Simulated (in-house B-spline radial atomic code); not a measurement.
Spin-orbit splittings of orbital energies (j = l + 1/2 less j = l - 1/2) and ratios of mean radii (lower j over upper j) along the 36-electron series, configuration [Ar] 3d10 4s2 4p6. Computed with a radial B-spline atomic code at the basis-set limit: Dirac-Hartree-Fock, average of the configuration, finite nuclei.

For ions that NIST doesn't list, the configuration is carried over from the isoelectronic series.

| ion | Z | splitting of 4p (eV) | radius ratio of 4p | splitting of 3p (eV) | radius ratio of 3p | splitting of 3d (eV) | radius ratio of 3d |
| --- | --- | --- | --- | --- | --- | --- | --- |
| Sg70+ | 106 | 683.33 | 0.88546 | 1991.73 | 0.84077 | 365.51 | 0.95029 |
| Bh71+ | 107 | ? | ? | ? | ? | ? | ? |
| Hs72+ | 108 | 762.41 | 0.87932 | 2215.13 | 0.83243 | 398.8 | 0.94827 |
| Mt73+ | 109 | 805.06 | 0.87613 | 2335.6 | 0.82811 | 416.29 | 0.94725 |
| Ds74+ | 110 | 849.99 | 0.87286 | 2462.49 | 0.82367 | 434.37 | 0.94621 |
| Rg75+ | 111 | 897.35 | 0.86948 | 2596.22 | 0.8191 | 453.04 | 0.94516 |
| Cn76+ | 112 | 947.23 | 0.86601 | 2737.07 | 0.81442 | 472.33 | 0.94409 |
| Fl78+ | 114 | 1055.21 | 0.85876 | 3042.08 | 0.80466 | 512.8 | 0.94193 |
| Mc79+ | 115 | 1113.67 | 0.85497 | 3207.3 | 0.79956 | 534.01 | 0.94083 |
| Lv80+ | 116 | ? | ? | ? | ? | ? | ? |
| Ts81+ | 117 | ? | ? | ? | ? | ? | ? |
| Og82+ | 118 | 1309.09 | 0.84291 | 3760.07 | 0.78341 | 601.7 | 0.93747 |

Fill in the row of Bh71+.

splitting of 4p (eV): 721.85; radius ratio of 4p: 0.88243; splitting of 3p (eV): 2100.56; radius ratio of 3p: 0.83666; splitting of 3d (eV): 381.88; radius ratio of 3d: 0.94929.

Fill in the row of Lv80+.

splitting of 4p (eV): 1175.31; radius ratio of 4p: 0.85107; splitting of 3p (eV): 3381.55; radius ratio of 3p: 0.79433; splitting of 3d (eV): 555.88; radius ratio of 3d: 0.93973.

Fill in the row of Ts81+.

splitting of 4p (eV): 1240.39; radius ratio of 4p: 0.84705; splitting of 3p (eV): 3565.62; radius ratio of 3p: 0.78895; splitting of 3d (eV): 578.45; radius ratio of 3d: 0.9386.

With what power of Z does the column «splitting of 3p (eV)» change over this range?

A fit of the logarithm of its size against log Z from Z = 106 to 118 has slope 5.92. An unscreened hydrogenic electron would give 4 at low Z; screening makes the apparent power larger near the neutral end, and relativity raises it again at high Z.

Timing: 12 timed runs behind this took 0.37 to 1.6 s of wall time each (median 0.58 s), on one thread (processor not recorded).
